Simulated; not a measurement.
The structure below was handed to an optimiser as a first guess. H9Si4 (intended: SMILES [SiH3][Si]([SiH3])[SiH3]), bond Si3-H10 stretched by 0.5 A.

```xyz
13

Si    -0.6110     2.1747    -0.1036
Si     0.0519    -0.0100    -0.4924
Si     2.1735    -0.5386     0.2677
Si    -1.5717    -1.6586    -0.3623
H     -0.0660     3.0884    -1.1155
H     -0.1820     2.7196     1.1909
H     -2.0700     2.3243    -0.1448
H      3.1935     0.2330    -0.4506
H      2.4824    -1.9568     0.0644
H      2.5034    -0.1800     2.1769
H     -1.1462    -2.8311     0.4095
H     -1.9330    -2.1616    -1.6916
H     -2.8242    -1.2033     0.2508
```
Charge 0, spin multiplicity 2.

Problem. What does the optimisation end at, by B3LYP (VWN5)/def2-TZVP, unrestricted?

Solution. After 39 energy evaluations the energy has fallen by 111.0 kJ/mol and the intended bonds are there. Against the start: Newly counted as bonds: Si3–H10 (1.97 → 1.49 Å). The end point (C3v): minimum.

Final geometry:
```xyz
13

Si    -0.6212     2.1804    -0.3575
Si     0.0905    -0.0462    -0.4782
Si     2.1949    -0.5107     0.4352
Si    -1.5576    -1.6779    -0.1623
H      0.4528     3.0756    -0.8542
H     -0.9575     2.5866     1.0324
H     -1.8290     2.3651    -1.1992
H      3.1859     0.4723    -0.0679
H      2.6237    -1.8737     0.0352
H      2.1878    -0.4439     1.9203
H     -1.0220    -3.0089    -0.5405
H     -2.7330    -1.3724    -1.0148
H     -2.0146    -1.7463     1.2508
```

At the end point <S²> = 0.75. Bonds are judged by distance (1.2 times the sum of covalent radii, 1.32 for bridging hydrogen, 1.5 where pieces are held stiffly; atoms across a flat four-ring of two O, N, S or halogen bridges, and doubly bridged s-block atoms, are not joined).

The first relaxation and Hessian took very roughly 27 core-minutes.
